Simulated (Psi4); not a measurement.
Psi4 was given this input:
```
memory 2 GB

molecule {
0 1
C     0.02026430    0.75833993    0.00748046
C    -0.02026430   -0.75833993   -0.00748046
O     1.03960208    1.38537393    0.03158832
H    -1.47875211    1.46344733   -0.01269811
O    -1.03960208   -1.38537393   -0.03158832
H     0.97907997   -1.22841153    0.00597192
}

set {
  basis cc-pvdz
  stability_analysis check
  scf_type pk
}

energy('scf')
print_variables()
```

### Question
Predict the nuclear repulsion energy from HF/cc-pVDZ (Psi4).

### Answer
100.4397 Eh

### Question
What number of basis functions does HF/cc-pVDZ give?

### Answer
66
